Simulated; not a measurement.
Reaction (redistribution): `O=CBO[SiH3]` + `F[SiH2][SiH3]` → `O=CBF` + `[SiH3]O[SiH2][SiH3]`

Program: an electronic-structure code. Geometries: PBE0-D4/def2-TZVP. ΔE: electronic, gas phase. CCSD(T)/CBS adds triple-zeta CCSD(T) − MP2 to the extrapolated MP2 energy (def2 sets, frozen cores). DFT in def2-TZVPP. One conformer a species, not always the lowest.

| level | ΔE (eV) |
| --- | --- |
| CAM-B3LYP | 0.33 |
| MP2/def2-QZVPP | 0.34 |

**Question.** What does CCSD(T)/CBS give? (An estimate is asked.)

**Answer.** Computed: +0.33 eV. The listed levels differ from it by 0.00, 0.01 eV.

Largest T1 diagnostic among the species: 0.015.

In def2-TZVPP, CCSD(T) changes the Hartree–Fock value by +0.10 eV (the triples alone add +0.02 eV) and MP2 changes it by +0.11 eV. From PBE to PBE0 (25 % exact exchange), in def2-TZVPP and without D4, ΔE moves by −0.03 eV. Leaving LDA and LC-ωPBE aside and taking each functional with its dispersion term where it has one, the values, not all of them listed here, spread over 0.08 eV, from BHLYP-D4 to PBE-D4. LDA lies +0.07 eV from PBE without D4.

CCSD(T)/CBS has its own doubt, a few kJ/mol and more with outer-core shells, so smaller differences from it don't rank the levels.

Wall times of runs on species here (6 to 12 atoms): LC-wPBE/def2-TZVPP single point (2 runs), 1.1 to 2.2 s each; PBE0-D4/def2-TZVP vibrational analysis (4 runs), 32 s to 2.3 min each. They ran on 2 to 4 threads of Intel Xeon Platinum 8488C (where recorded). Some hosts were shared, so the times are rough. The program was a development build.
